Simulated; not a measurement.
Ligand exchange: C2H6O + Sc(CH3)2(NH2) → CH5NO + Sc(CH3)3

Species: C2H6O (dimethyl ether) `COC`, singlet; Sc(CH3)2(NH2), singlet; CH5NO `CON`, singlet; Sc(CH3)3, singlet. The partners trade CH3 for NH2: O–CH3 and Sc–NH2 bonds give way to O–NH2 and Sc–CH3.

Shapes, held fixed at every level: PBE0-D4/def2-TZVP. Flexible molecules stand in one conformer, not always the lowest. Programs: an electronic-structure code. Electronic energies: no zero-point or thermal term.

(1) Estimate ΔE of this reaction.

Results:

(1) The highest level, CCSD(T)/def2-TZVPP, gives ΔE = +267.7 kJ/mol; the levels span +257.4 to +269.0. The column of differences is taken from that level and isn't an error. No measured value is set beside it here. Outer-core shells of Sc are correlated in most correlated rows, in sets that cover them unevenly. Core time is wall time times threads, on shared x86 and Arm servers, and rough.

```tsv
level	kind	ΔE (kJ/mol)	less CCSD(T)/def2-TZVPP	core time (sum over the molecules)
PBE0-D4/def2-TZVPP	global hybrid	+257.4	-10.3	37 s
r2SCAN0-D4/def2-TZVPP	global hybrid	+264.2	-3.5	61 s
wB97X-V/def2-TZVPP	range-separated hybrid	+258.4	-9.3	1.7 min
CCSD(T)/def2-SVP	coupled cluster or CI	+265.9	-1.8	71 s
CCSD/def2-SVP	coupled cluster or CI	+266.9	-0.8	–
CCSD/def2-TZVPP	coupled cluster or CI	+269.0	+1.3	–
CCSD(T)/def2-TZVPP	coupled cluster or CI	+267.7	0.0	29 min
```

Run times: 23 timed runs behind this (inputs of 8 to 13 atoms) took 0.8 s to 4.2 min of wall time each (median 5.5 s), on 2 to 4 threads of various AMD EPYC, Arm Neoverse and Intel Xeon processors, plus one NVIDIA H100 GPU for one of the runs. The hosts and some GPUs were shared, so the times are rough. The program was a development build.
